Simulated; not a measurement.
Relaxations of different proposals for one formula. H6NSi2, drawn as [SiH2]N[SiH3]. Multiplicity 2 throughout.

Start A:

```xyz
9

Si     1.6365    -0.4258    -0.4840
N      0.3088     0.3682     0.3004
Si    -1.3715     0.2687    -0.0916
H      1.4718    -1.8720    -0.4158
H      2.8638     0.0868     0.1107
H      0.5322     0.8341     1.1672
H     -1.8607    -1.1129     0.0096
H     -1.5113     0.7350    -1.4692
H     -2.0694     1.1180     0.8726
```
Charge 0, spin multiplicity 2.

Level of theory: B3LYP (VWN5)/def2-TZVP, unrestricted as run.

```csv
,start,first stationary point,final structure,"point group; torsions Si1-N2-Si3-H7, H4-Si1-N2-Si3 (°)",ΔE (kcal/mol)
A,"torsions set: Si1-N2-Si3-H7 = 60 deg, H4-Si1-N2-Si3 = -60 deg",minimum,same bonds,"C1; 5, -31",0.0
B,"torsions set: Si1-N2-Si3-H7 = -60 deg, H4-Si1-N2-Si3 = -60 deg",minimum,same bonds,"C1; -115, -31",0.0
C,flat 2D drawing taken as the geometry,"saddle of order 2 (Cs; mode on H; against the end: N–Si 1.71/1.78 against 1.74 Å; sorted bond angles differing by up to 68°, perhaps another electronic state)",same bonds,"C1; 125, -151",0.0
D,reference geometry (rough xTB geometry),minimum,same bonds,"C1; 124, -31",0.0
E,"torsions set: Si1-N2-Si3-H7 = 60 deg, H4-Si1-N2-Si3 = 180 deg",minimum,same bonds,"C1; 116, 151",0.0
```

A symmetric start tends to keep its symmetry and may stop on a saddle point; such points were followed down their imaginary modes. ΔE is the electronic energy of the final structure above the lowest one found. Bonds are judged by distance (1.2 times the sum of covalent radii, 1.32 for bridging hydrogen, 1.5 where pieces are held stiffly; atoms across a flat four-ring of two O, N, S or halogen bridges, and doubly bridged s-block atoms, are not joined). A few starts can't show that the lowest structure is among them.
